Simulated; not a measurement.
Results of a calculation; reference values are marked as such.
All-electron atom: Sg in [Rn] 5f14 6d4 7s2.

Level of theory: scalar-relativistic Kohn-Sham, LDA (Slater exchange, VWN5 correlation), spin-polarised, spherical densities, finite nucleus; open shells are filled with parallel spins first (spin-orbit coupling, left out, can overturn this in heavy ions); Fermi nuclear charge, rms radius 5.97 fm (estimated from 0.836 A^(1/3) + 0.57 fm) (a radial shooting solver on a logarithmic mesh with Libxc functionals).

Energy parts (eV):
total: -1100303.35
kinetic: 1393315.00
electron-nucleus: -2876736.84
Hartree: 399321.30
exchange-correlation: -16202.80

Orbitals (lengths in bohr, moments of r in powers of bohr; r(90%) holds 90 % of the orbital's charge):
orbital  occ.  eigenvalue (eV)  r(90%)       <r^4>      <r^2>
1s down     1        -165581.8  0.0205   8.816e-08  0.0001704
1s up       1        -165581.8  0.0205   8.816e-08  0.0001704
2s up       1        -32821.65  0.0719  0.00001115   0.002495
2s down     1        -32821.57  0.0719  0.00001115   0.002495
2p up       3        -25597.08  0.0734  0.00001217   0.002456
2p down     3        -25597.01  0.0734  0.00001217   0.002456
3s up       1        -8651.639   0.175   0.0003935    0.01611
3s down     1        -8651.610   0.175   0.0003935    0.01611
3p up       3        -6706.361   0.189   0.0005385    0.01855
3p down     3        -6706.331   0.189   0.0005385    0.01855
3d up       5        -5379.676   0.179   0.0004272    0.01570
3d down     5        -5379.627   0.179   0.0004272    0.01570
4s up       1        -2385.409   0.362    0.007462    0.07237
4s down     1        -2385.349   0.362    0.007462    0.07237
4p up       3        -1754.112   0.403     0.01141    0.08885
4p down     3        -1754.054   0.403     0.01141    0.08885
4d up       5        -1248.906   0.425     0.01390    0.09579
4d down     5        -1248.839   0.425     0.01390    0.09579
4f up       7        -757.9652   0.422     0.01324    0.08824
4f down     7        -757.9034   0.422     0.01324    0.08823
5s up       1        -578.7136   0.711      0.1136     0.2858
5s down     1        -578.5852   0.711      0.1136     0.2858
5p up       3        -371.5904   0.821      0.2007     0.3766
5p down     3        -371.4707   0.821      0.2006     0.3766
5d up       5        -192.9055   0.957      0.3669     0.4968
5d down     5        -192.7677   0.957      0.3657     0.4963
6s up       1         -90.9255    1.53       2.442      1.308
6s down     1         -90.1822    1.53       2.395      1.297
6p up       3         -40.9583    1.98       6.802      2.130
6p down     3         -39.5771    1.97       6.606      2.098
5f up       7         -29.6996    1.34       1.501     0.8920
5f down     7         -29.3043    1.33       1.436     0.8779
7s up       1          -7.5985    4.31       149.9      9.793
7s down     1          -6.0459    4.59       191.0      10.85
6d up       4          -4.5227    3.65       81.50      6.425
6d down     0          -2.7291    3.99       123.0      7.409

The highest occupied level is 6d up at -4.523 eV. Summed over all electrons, <r^2> = 85.01 bohr^2, which gives a Langevin (diamagnetic) susceptibility term of -67.3 x 10^-6 cm^3/mol. The density falls to 0.001 e/bohr^3 at r = 4.79 bohr. The electron density at the nucleus is 2.33e+07 e/bohr^3 (large components only). Spin moment in Bohr magnetons: 4.

Cost: the run behind this took 4.8 s (wall time) on one thread (processor not recorded).
